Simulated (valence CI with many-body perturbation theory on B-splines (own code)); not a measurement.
Bh V in brief

Calculated by valence CI with perturbative core correlation (CI+MBPT): three valence electrons over a frozen Dirac-Fock core [Rn] 5f14, radial functions for each j: 7 s, 7 p, 8 d, 6 f, 4 g, 1 h, with the one-electron correlation potential Σ1, the two-electron term Σ2, the three-electron term Σ3, Breit, model QED; selected CI, second order for the rest, scaled by the run's own slope (own B-spline code, finite nucleus).

No measured levels were compared; by estimate terms of the open shell hold to 2 to 4 % of their energy, and close levels can change places; different configurations can be misplaced against each other by 1,000 to 8,000 cm⁻¹. Only levels of the ground parity were solved; by the run's estimate the other parity begins above the list, which can be wrong where configurations are misplaced.

Levels are named by their leading jj configuration (3d3/2^4 stands for four electrons in 3d with j = 3/2), which in mixed levels can hold well under half, so a name can repeat and another be missing.

Rates and lifetimes use the calculated energies. Strong lines usually hold to 10 to 20 %, long lifetimes can be off by a factor of two.

**Question.** What is the ground level?

**Answer.** (6d3/2^3) J=3/2, composition 60 % 6d³ ⁴F + 28 % 6d³ ²D + 7 % 6d³ ²P, g = 0.621.

**Question.** What is the ionisation energy?

**Answer.** 49.324 eV; NIST lists 49 ± 0.5 eV (semi-empirical).

**Question.** How well does LS coupling describe the low levels?

**Answer.** Among the lowest 20 levels the leading LS term, summed over configurations, holds 61 % on average. For single configurations the figures are 57 % in LS and 75 % in jj coupling. Terms mix most in the J = 5/2 level at 4.856 eV, where the leading one holds 36 %.

Cost: the run behind this needed 97 s (wall time) on one thread of Arm Neoverse V1. The host was shared, so the time is rough.
